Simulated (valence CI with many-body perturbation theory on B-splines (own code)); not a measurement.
Results of a calculation; reference values are marked as such.
**Run record, Ts⁴⁵⁺**

The program does CI of the valence electrons with many-body perturbation theory for a frozen closed Dirac-Fock core.

Command, and the settings that its task file holds:

```sh
python run_cv.py task.json out
```

```
atom Ts  Z=117  mass_number=294  rms_radius_fm=6.1289
core [Xe] 4f14
valence 5s4
avg = 1
basis = S
breit = 1
cap = 10000
capref = 1200
cscale = 1
de = 0.0
dress = 0
eps = 2e-08
extrap = 1
h = 0.27
hh = 1
l2 = 3
lcore = 6
maxit = 60
n2 = 5
natural = 1
nlev = 21
nno = [3, 3, 3, 3, 1]
nroot = 26
nsp = [3, 3, 2, 2, 0]
pt2 = 1
qed = 1
rpa = 1
s1 = 1
s2 = 1
s3 = 1
screen = 1
tol = 2e-05
whole = 1
```

(1) What became of the run, and why?

## Answers

(1) It gave no result: a shell was given more electrons than it holds. The program said: "a valence shell holds more than 4l+2 electrons".
